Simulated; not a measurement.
Reactions of `BC[CH2][ZnH]`.

Isolated molecules relaxed with PBE0-D4/def2-TZVP; ΔE leaves out vibrations. CCSD(T)/CBS is the MP2 limit (def2-TZVPP, def2-QZVPP) plus CCSD(T) − MP2 in def2-TZVPP, frozen cores. This one scheme is used for every species. Functionals use def2-TZVPP. B3LYP here is the variant with VWN-RPA as its local correlation; programs differ in this. Elements past krypton have def2 core potentials. For I outer-core shells are correlated without core-valence functions, which leaves a few kJ/mol of doubt a bond. Scalar relativity is left out up to krypton. One conformer a species, not always the lowest.

```json
{"reaction": "`BC[CH2][ZnH]` + `CN[SiH2]F` → `BN(C)[SiH2]F` + `C[CH2][ZnH]`", "ωB97M-V (kJ/mol)": "-134", "CCSD/CBS(def2) (kJ/mol)": "-135", "B3LYP-D4 (kJ/mol)": "-137", "CCSD(T)/CBS(def2) (kJ/mol)": "-137"}
{"reaction": "`BC[CH2][ZnH]` + `CC` → `CC[CH2][ZnH]` + `BC`", "ωB97M-V (kJ/mol)": "-8", "CCSD/CBS(def2) (kJ/mol)": "-9", "B3LYP-D4 (kJ/mol)": "-8", "CCSD(T)/CBS(def2) (kJ/mol)": "-9"}
{"reaction": "`BC[CH2][ZnH]` + `O[SiH3]` → `[SiH3]O[CH2][ZnH]` + `BC`", "ωB97M-V (kJ/mol)": "47", "CCSD/CBS(def2) (kJ/mol)": "50", "B3LYP-D4 (kJ/mol)": "40", "CCSD(T)/CBS(def2) (kJ/mol)": "52"}
{"reaction": "`BC[CH2][ZnH]` + `C=CCI` → `BC(=C)CI` + `C[CH2][ZnH]`", "ωB97M-V (kJ/mol)": "-19", "CCSD/CBS(def2) (kJ/mol)": "-21", "B3LYP-D4 (kJ/mol)": "-24", "CCSD(T)/CBS(def2) (kJ/mol)": "-23"}
{"reaction": "`BC[CH2][ZnH]` + `C=C=CC` → `BC(C)=C=C` + `C[CH2][ZnH]`", "ωB97M-V (kJ/mol)": "-34", "CCSD/CBS(def2) (kJ/mol)": "-33", "B3LYP-D4 (kJ/mol)": "-39", "CCSD(T)/CBS(def2) (kJ/mol)": "-35"}
{"reaction": "`BC[CH2][ZnH]` + `OB(S)Cl` → `BSB(O)Cl` + `C[CH2][ZnH]`", "ωB97M-V (kJ/mol)": "-70", "CCSD/CBS(def2) (kJ/mol)": "-72", "B3LYP-D4 (kJ/mol)": "-75", "CCSD(T)/CBS(def2) (kJ/mol)": "-75"}
{"reaction": "`BC[CH2][ZnH]` + `C[SiH2]N[SiH3]` → `BN([SiH3])[SiH2]C` + `C[CH2][ZnH]`", "ωB97M-V (kJ/mol)": "-126", "CCSD/CBS(def2) (kJ/mol)": "-126", "B3LYP-D4 (kJ/mol)": "-130", "CCSD(T)/CBS(def2) (kJ/mol)": "-128"}
{"reaction": "`BC[CH2][ZnH]` + `O[SiH2]F` → `BC[SiH](O)F` + `[CH3][ZnH]`", "ωB97M-V (kJ/mol)": "-93", "CCSD/CBS(def2) (kJ/mol)": "-90", "B3LYP-D4 (kJ/mol)": "-91", "CCSD(T)/CBS(def2) (kJ/mol)": "-90"}
{"reaction": "`BC[CH2][ZnH]` + `F[SiH2]N[SiH3]` → `BN([SiH3])[SiH2]F` + `C[CH2][ZnH]`", "ωB97M-V (kJ/mol)": "-116", "CCSD/CBS(def2) (kJ/mol)": "-117", "B3LYP-D4 (kJ/mol)": "-120", "CCSD(T)/CBS(def2) (kJ/mol)": "-118"}
{"reaction": "`BC[CH2][ZnH]` + `[OH][Al]([F])[SH]` → `BC[O][Al]([F])[SH]` + `[CH3][ZnH]`", "ωB97M-V (kJ/mol)": "34", "CCSD/CBS(def2) (kJ/mol)": "39", "B3LYP-D4 (kJ/mol)": "28", "CCSD(T)/CBS(def2) (kJ/mol)": "41"}
```

Largest T1 diagnostic: 0.014, for `[CH3][ZnH]`.

Wall times of runs on species here (6 to 15 atoms): PBE0-D4/def2-TZVPP single point (24 runs), 0.65 to 4.1 s each on 2 to 4 threads, plus one NVIDIA H100 GPU for one of the runs; wB97M-V/def2-TZVPP single point (24 runs), 3.4 to 14 s each on 2 to 4 threads, plus one NVIDIA H100 GPU for one of the runs; PBE0-D4/def2-TZVP relaxation (24 runs), 2.7 to 66 s each on 2 to 4 threads, plus one NVIDIA H100 GPU for 3 of the runs; PBE0-D4/def2-TZVP vibrational analysis (16 runs), 20 s to 3.2 min each on 2 to 4 threads, plus one NVIDIA H100 GPU for 2 of the runs. They ran on various AMD EPYC, Arm Neoverse and Intel Xeon processors (where recorded). Some hosts and some GPUs were shared, and the program was a development build.
